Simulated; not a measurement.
Values are calculated unless marked as measured or tabulated.
All-electron atom: neutral livermorium in [Rn] 5f14 6d10 7s2 7p2 6f2 (a chosen configuration; the ground configuration is not known).

Level of theory: Dirac Kohn-Sham, PW91, spin-unpolarised, spherical densities, finite nucleus; open shells fill j = l - 1/2 first; Fermi nuclear charge, rms radius 6.12 fm (estimated from 0.836 A^(1/3) + 0.57 fm) (a radial shooting solver on a logarithmic mesh with Libxc functionals).

Energy parts (eV):
| part | energy |
|---|---|
| total | -1421584.47 |
| kinetic | 2120230.41 |
| electron-nucleus | -4019341.20 |
| Hartree | 498209.88 |
| exchange-correlation | -20683.56 |

Orbitals (lengths in bohr, moments of r in powers of bohr):
orbital,occ.,eigenvalue (eV),<r>,<r^4>,<r^2>,<1/r>,small-component weight
1s1/2,2,-211001.8,0.009155,4.950e-08,0.0001238,204.4,2.26e-01
2s1/2,2,-43661.36,0.03748,5.759e-06,0.001744,55.60,5.63e-02
2p1/2,2,-42736.29,0.02864,2.895e-06,0.001095,57.03,5.74e-02
2p3/2,4,-29415.21,0.04280,9.978e-06,0.002242,30.00,4.19e-02
3s1/2,2,-11809.98,0.1000,0.0002101,0.01164,19.22,1.98e-02
3p1/2,2,-11317.74,0.09192,0.0001660,0.01005,19.46,2.00e-02
3p3/2,4,-8076.569,0.1172,0.0004037,0.01603,12.29,1.54e-02
3d3/2,4,-7267.099,0.09963,0.0002406,0.01168,12.19,1.53e-02
3d5/2,6,-6740.535,0.1063,0.0002987,0.01317,11.21,1.44e-02
4s1/2,2,-3446.688,0.2148,0.003929,0.05236,8.117,7.80e-03
4p1/2,2,-3196.313,0.2096,0.003720,0.05034,8.098,7.76e-03
4p3/2,4,-2261.793,0.2552,0.007927,0.07411,5.671,5.99e-03
4d3/2,4,-1864.727,0.2462,0.007400,0.06986,5.504,5.75e-03
4d5/2,6,-1720.218,0.2579,0.008811,0.07646,5.154,5.41e-03
4f5/2,6,-1200.665,0.2368,0.006995,0.06462,4.946,5.05e-03
4f7/2,8,-1157.649,0.2423,0.007583,0.06748,4.816,4.90e-03
5s1/2,2,-938.0641,0.4225,0.05539,0.1999,3.753,3.02e-03
5p1/2,2,-822.5759,0.4271,0.05922,0.2053,3.669,2.92e-03
5p3/2,4,-547.9368,0.5146,0.1238,0.2973,2.730,2.20e-03
5d3/2,4,-377.7748,0.5396,0.1579,0.3298,2.532,1.95e-03
5d5/2,6,-339.9697,0.5646,0.1890,0.3607,2.387,1.81e-03
5f5/2,6,-136.8249,0.6346,0.3488,0.4653,2.045,1.38e-03
5f7/2,8,-128.2931,0.6494,0.3833,0.4873,1.991,1.33e-03
6s1/2,2,-196.9325,0.8446,0.8749,0.7941,1.701,9.58e-04
6p1/2,2,-152.7802,0.8904,1.108,0.8857,1.598,8.64e-04
6p3/2,4,-90.0579,1.108,2.693,1.372,1.197,5.73e-04
6d3/2,4,-37.6741,1.358,6.813,2.093,0.9605,3.78e-04
6d5/2,6,-32.0871,1.448,8.936,2.384,0.8938,3.32e-04
6f5/2,2,-0.5919,10.18,23760,119.9,0.1198,3.96e-06
6f7/2,0,-0.5878,10.24,24170,121.2,0.1184,3.78e-06
7s1/2,2,-29.3582,1.939,25.53,4.196,0.6746,1.89e-04
7p1/2,2,-18.4544,2.238,47.76,5.629,0.5775,1.39e-04
7p3/2,0,-10.7570,2.946,146.3,9.779,0.4249,7.78e-05
7d3/2,0,-2.9148,5.234,1715,31.77,0.2382,2.26e-05
7d5/2,0,-2.6694,5.615,2218,36.43,0.2212,1.96e-05

The highest occupied level is 6f5/2 at -0.592 eV. The configuration is held as typed, so some empty levels lie below it. The electron density at the nucleus is 5.052e+07 e/bohr^3. The density falls to 0.001 e/bohr^3 at r = 4.00 bohr.

Cost: the run behind this needed 0.34 s of wall time on one thread (processor not recorded).
